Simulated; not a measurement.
Reactions of FH5O2Si2, SMILES `O[SiH2]O[SiH2]F`.

Computed with an electronic-structure code on PBE0-D4/def2-TZVP structures; ΔE is electronic, products minus reactants. CCSD(T)/CBS adds triple-zeta CCSD(T) − MP2 to the extrapolated MP2 energy (def2 sets, frozen cores). This one scheme is used for every species. Functionals use def2-TZVPP. For Se outer-core shells are correlated without core-valence functions, which leaves a few kJ/mol of doubt a bond. Scalar relativity is left out up to krypton. One conformer a species, not always the lowest.

| reaction | B2PLYP (kcal/mol) | ωB97M-V (kcal/mol) | CCSD(T)/CBS(def2) (kcal/mol) |
| --- | --- | --- | --- |
| `O[SiH2]O[SiH2]F` + `C=C` → `C=C[SiH2]O` + `O[SiH2]F` | 30.3 | 29.2 | 29.8 |
| `O[SiH2]O[SiH2]F` + BH₃ → `B[SiH2]O[SiH2]F` + H₂O | 32.8 | 31.9 | 30.8 |
| `O[SiH2]O[SiH2]F` + H₂S → `O[SiH2]O[SiH2]S` + H–F | 22.0 | 20.0 | 19.3 |
| `O[SiH2]O[SiH2]F` + H–F → `F[SiH2]O[SiH2]F` + H₂O | -10.7 | -10.3 | -10.3 |
| `O[SiH2]O[SiH2]F` + `O[SiH2][SiH3]` → `O[SiH2]O[SiH2][SiH3]` + `O[SiH2]F` | -0.5 | -1.0 | -0.9 |
| `O[SiH2]O[SiH2]F` + `C=C` → `C=C[SiH2]O[SiH2]F` + H₂O | 26.3 | 25.0 | 24.3 |
| `O[SiH2]O[SiH2]F` + H₂ → `F[SiH2]O[SiH3]` + H₂O | 21.9 | 22.2 | 21.6 |
| `O[SiH2]O[SiH2]F` + `C[SeH]` → `C[Se][SiH2]O` + `O[SiH2]F` | 16.2 | 15.1 | 14.8 |
| `O[SiH2]O[SiH2]F` + `CN[SiH](O)O` → `CN([SiH2]F)[SiH](O)O` + `O[SiH2]O` | 14.1 | 11.9 | 12.8 |
| `O[SiH2]O[SiH2]F` + HCl → `O[SiH2]O[SiH2]Cl` + H–F | 11.8 | 10.1 | 9.8 |

Largest T1 diagnostic: 0.012, for `O[SiH2]O[SiH2][SiH3]`.

Wall-clock times of runs on species here (2 to 15 atoms): PBE0-D4/def2-TZVPP single point (23 runs), 0.05 to 15 s each on 2 to 4 threads, plus one NVIDIA H100 GPU for 2 of the runs; PBE0-D4/def2-TZVP vibrational analysis (18 runs), 0.15 s to 5.7 min each on 2 to 4 threads, plus one NVIDIA H100 GPU for one of the runs. They ran on various AMD EPYC, Arm Neoverse and Intel Xeon processors (where recorded). Some hosts and some GPUs were shared with other jobs. The program was a development build.
